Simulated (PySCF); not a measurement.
Species: C5H14OSi3.
SMILES with atom numbers: `[SiH3:1]/[CH:2]=[CH:3]/[Si@@H:4]([O:5][SiH3:6])[CH:7]1[CH2:8][CH2:9]1`

Structure used (GFN2-xTB), in Å, numbered top down from 1:
```
atom  x, y, z in Å
Si1    3.9068   -0.1657   -0.5594
C2     2.1177    0.3485   -0.2995
C3     1.4350    0.2576    0.8401
Si4   -0.3645    0.7734    1.0584
O5    -0.9096    1.3975   -0.3395
Si6   -1.2347    1.5005   -1.9189
C7    -1.4211   -0.7241    1.5099
C8    -2.8092   -0.8685    0.9514
C9    -1.7258   -1.7770    0.4783
H10    4.4662   -0.6794    0.6927
H11    3.9641   -1.2070   -1.5911
H12    4.6812    0.9958   -1.0081
H13    1.5970    0.7562   -1.1611
H14    1.9406   -0.1447    1.7107
H15   -0.5426    1.8752    2.0075
H16   -2.6692    1.7664   -2.0076
H17   -0.8882    0.2359   -2.5714
H18   -0.4226    2.6029   -2.4300
H19   -1.2920   -1.0949    2.5204
H20   -3.1597   -0.1066    0.2717
H21   -3.5822   -1.2712    1.5898
H22   -1.7448   -2.8121    0.7885
H23   -1.3471   -1.6315   -0.5227
```

NICS = −σ at a ghost point: NICS(0) at the centroid of the ring atoms, NICS(1) 1 Å to either side along the normal of their mean plane, zz for the tensor component along that normal. Level: GIAO PBE0/pcSseg-1 (PySCF, non-relativistic, gas phase) on the GFN2-xTB geometry, one conformer.

Ring bond lengths (Å), with Mayer bond orders in brackets: C7–C8 1.503 (0.96), C8–C9 1.491 (0.97), C9–C7 1.505 (0.96).

Q: Give the NICS values of each ring in ppm.

A: 
| ring | type | NICS(0) | NICS(1), two faces | NICS(1)zz, two faces | rms pucker (Å) | centre to ring atoms, mean (Å) |
| --- | --- | --- | --- | --- | --- | --- |
| C7–C8–C9 | 3-membered carbocycle; formal bonds all single | -45.3 | -8.2 / -9.4 | -24.4 / -26.8 | 0.00 | 0.87 |

Q: What can be read from them?

A: 
- C7–C8–C9: mean NICS(1)zz -25.6 ppm, shielded. C7, C8, C9 have four or more neighbours; no verdict on aromaticity is drawn. NICS(0) lies 36 ppm below the mean NICS(1).

Q: List the ring angles and the Hirshfeld charges of the ring atoms.

A: 
- C7–C8–C9: C7 59.4° (-0.140 e), C8 60.4° (-0.087 e), C9 60.2° (-0.088 e); sum 180.0° against 180° for a flat convex ring.

Q: What are the shieldings of the ring atoms and their hydrogens in the same run (means over atoms taken as equivalent)?

A: 
| atoms | environment | σ isotropic (ppm) | principal values of the symmetric part, first atom (ppm) |
| --- | --- | --- | --- |
| C7 | sp3 carbon bound to silicon | 187.8 | 157.5, 177.7, 228.2 |
| C8 | three-membered-ring carbon | 183.5 | 158.0, 176.6, 216.0 |
| C9 | three-membered-ring carbon | 185.0 | 158.5, 178.5, 218.1 |
| H19 | methine hydrogen | 32.10 | 25.2, 27.9, 43.3 |
| H20 | methylene hydrogen | 31.23 | 24.2, 29.7, 39.7 |
| H21 | methylene hydrogen | 31.00 | 24.7, 26.3, 42.0 |
| H22 | methylene hydrogen | 31.11 | 25.2, 26.3, 41.9 |
| H23 | methylene hydrogen | 31.47 | 25.3, 29.2, 39.9 |

The PBE0/pcSseg-1 NMR shielding run behind this (23 atoms in its input) took 2.3 min of wall time on one thread of Arm Neoverse N1, with a peak memory of 1.1 GiB. The machine was shared with other jobs, which can slow a run.
